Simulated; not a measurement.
The numbers below are computed, except where a source is named.
The radon ion Rn4+, configuration [Hg] 6p2.

Code: a radial shooting solver on a logarithmic mesh with Libxc functionals. Model: scalar-relativistic Kohn-Sham, LDA (Slater exchange, Perdew-Wang correlation), spin-polarised, spherical densities, finite nucleus; open shells are filled with parallel spins first (spin-orbit coupling, left out, can overturn this in heavy ions); Fermi nuclear charge, rms radius 5.6915 fm.

Energy parts (eV):
total: -640323.39
kinetic: 733517.01
electron-nucleus: -1602696.19
Hartree: 239900.61
exchange-correlation: -11044.82

Orbitals (lengths in bohr, moments of r in powers of bohr):
| orbital | occ. | eigenvalue (eV) | <r^4> |
|---|---|---|---|
| 1s up | 1 | -98521.30 | 2.790e-07 |
| 1s down | 1 | -98521.24 | 2.790e-07 |
| 2s up | 1 | -17980.04 | 0.00003943 |
| 2s down | 1 | -17980.01 | 0.00003943 |
| 2p up | 3 | -15266.59 | 0.00003378 |
| 2p down | 3 | -15266.55 | 0.00003378 |
| 3s up | 1 | -4442.769 | 0.001403 |
| 3s down | 1 | -4442.728 | 0.001403 |
| 3p up | 3 | -3675.138 | 0.001601 |
| 3p down | 3 | -3675.094 | 0.001601 |
| 3d up | 5 | -2936.474 | 0.001229 |
| 3d down | 5 | -2936.433 | 0.001229 |
| 4s up | 1 | -1091.777 | 0.02967 |
| 4s down | 1 | -1091.713 | 0.02966 |
| 4p up | 3 | -840.2445 | 0.04024 |
| 4p down | 3 | -840.1752 | 0.04024 |
| 4d up | 5 | -563.2290 | 0.05238 |
| 4d down | 5 | -563.1532 | 0.05236 |
| 4f up | 7 | -261.0791 | 0.07180 |
| 4f down | 7 | -260.9979 | 0.07175 |
| 5s up | 1 | -245.3769 | 0.6176 |
| 5s down | 1 | -245.2046 | 0.6166 |
| 5p up | 3 | -171.5189 | 1.049 |
| 5p down | 3 | -171.3188 | 1.043 |
| 5d up | 5 | -89.7467 | 2.648 |
| 5d down | 5 | -89.3557 | 2.583 |
| 5f up | 0 | -25.5023 | 45.42 |
| 5f down | 0 | -24.2121 | 47.91 |
| 6s up | 1 | -62.9470 | 16.18 |
| 6s down | 1 | -61.5162 | 15.96 |
| 6p up | 2 | -45.8078 | 32.89 |
| 6p down | 0 | -44.1777 | 33.52 |
| 6d up | 0 | -27.5533 | 107.6 |
| 6d down | 0 | -26.2224 | 119.3 |
| 7s up | 0 | -25.8462 | 243.4 |
| 7s down | 0 | -25.1122 | 262.0 |
| 7p up | 0 | -20.1877 | 476.5 |
| 7p down | 0 | -19.7225 | 513.0 |

The highest occupied level is 6p up at -45.808 eV. The density falls to 0.001 e/bohr^3 at r = 3.54 bohr. For comparison, the ionisation energy in NIST's Atomic Spectra Database is 53 eV (theoretical). In exact Kohn-Sham theory the highest level is minus the ionisation energy, but local and semilocal functionals leave it too shallow, through self-interaction and a potential that decays too fast; potentials with the right tail come closer.

Cost: the calculation behind this needed 0.46 s of wall time on one thread (processor not recorded).
